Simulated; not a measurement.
Isolated molecules relaxed with PBE0-D4/def2-TZVP; ΔE leaves out vibrations. CCSD(T)/CBS adds triple-zeta CCSD(T) − MP2 to the extrapolated MP2 energy (def2 sets, frozen cores). Functionals use def2-TZVPP. B3LYP here is the variant with VWN-RPA as its local correlation; programs differ in this. One conformer a species, not always the lowest.

`[SiH3]OCS` + disilane → `[SiH3][SiH2]CS` + silanol  (formal exchange of groups at a C–O bond)

`[SiH3]OCS`:

```xyz
10

Si    0.626    0.090    1.530
O     0.366   -0.502    0.013
C    -0.300    0.231   -0.977
S    -0.422   -0.677   -2.525
H     1.327   -0.979    2.275
H    -0.668    0.425    2.188
H     1.454    1.326    1.478
H     0.248    1.145   -1.235
H    -1.305    0.514   -0.646
H    -1.327   -1.573   -2.101
```

`[SiH3][SiH3]`:

Cartesian coordinates in Å:
```
Si -0.956 0.255 -0.622
Si 0.956 -0.255 0.622
H -0.948 1.690 -1.015
H -1.006 -0.575 -1.856
H -2.180 -0.011 0.180
H 1.007 0.578 1.854
H 2.180 0.008 -0.181
H 0.946 -1.689 1.018
```

`[SiH3][SiH2]CS`:

Z-matrix (Å, degrees):
```
Si
Si 1 2.344
H 1 1.488 2 110.8
H 1 1.489 2 110.3 3 120.2
H 1 1.489 2 110.4 3 -120.3
C 2 1.883 1 111.4 3 179.8
H 2 1.487 1 110.2 3 -58.8
H 2 1.491 1 109.3 3 60.2
S 6 1.813 2 112.1 1 -177.9
H 6 1.092 2 112.0 1 -52.8
H 6 1.093 2 109.1 1 65.8
H 9 1.343 6 97.3 2 49.6
```

`O[SiH3]`:

Cartesian coordinates in Å:
```
O -1.220 0.312 -0.237
Si 0.331 -0.009 0.216
H -1.513 -0.010 -1.090
H 0.590 -1.473 0.292
H 0.498 0.602 1.554
H 1.315 0.579 -0.735
```

```tsv
level	ΔE (kcal/mol)	difference from CCSD(T)/CBS
PBE-D4	-17.9	1.7
r2SCAN-D4	-18.2	1.4
PBE0-D4	-18.6	1.0
B3LYP-D4	-17.1	2.5
ωB97X-V	-17.2	2.4
ωB97M-V	-18.5	1.1
B2PLYP	-17.7	1.9
PBE	-17.4	2.2
r2SCAN	-18.1	1.5
PBE0	-18.2	1.4
B3LYP	-16.3	3.3
HF/def2-TZVPP	-15.4	4.2
MP2/def2-TZVPP	-20.5	-0.9
SCS-MP2/def2-TZVPP	-18.8	0.8
CCSD/def2-TZVPP	-18.3	1.3
CCSD(T)/def2-TZVPP	-18.5	1.1
HF/def2-QZVPP	-15.3	4.3
MP2/def2-QZVPP	-21.1	-1.5
SCS-MP2/def2-QZVPP	-19.4	0.2
HF/CBS(def2)	-15.3	4.3
MP2/CBS(def2)	-21.6	-2.0
CCSD/CBS(def2)	-19.3	0.3
CCSD(T)/CBS	-19.6	0
```

Largest T1 diagnostic among the species: 0.013.

The D4 term adds −0.8 kcal/mol with B3LYP and −0.4 kcal/mol with PBE0; it sums over pairs of atoms, weighted by their polarisabilities, and B3LYP, whose exchange is more repulsive, gets the larger term. From PBE to PBE0 (25 % exact exchange), in def2-TZVPP and without D4, ΔE moves by −0.8 kcal/mol. In def2-TZVPP, CCSD(T) changes the Hartree–Fock value by −3.1 kcal/mol (the triples alone add −0.2 kcal/mol) and MP2 changes it by −5.1 kcal/mol.

CCSD(T)/CBS has its own doubt, a few kJ/mol and more with outer-core shells, so smaller differences from it don't rank the levels.

Wall-clock times of runs on species here (6 to 12 atoms): PBE-D4/def2-TZVPP single point (4 runs), 1.1 to 2 s each on 2 to 4 threads; r2SCAN-D4/def2-TZVPP single point (4 runs), 2 to 3.2 s each on 2 to 4 threads; B97M-V/def2-TZVPP single point (3 runs), 3.5 to 6 s each on 2 threads; wB97M-V/def2-TZVPP single point (4 runs), 3.9 to 8.5 s each on 2 to 4 threads; MP2/def2-QZVPP single point (4 runs), 4.3 to 20 s each on 2 to 4 threads; CCSD(T)/def2-TZVPP single point (4 runs), 5.5 to 63 s each on 2 to 4 threads. The processor was Intel Xeon Platinum 8581C (where recorded). Some hosts were shared, and the program was a development build.
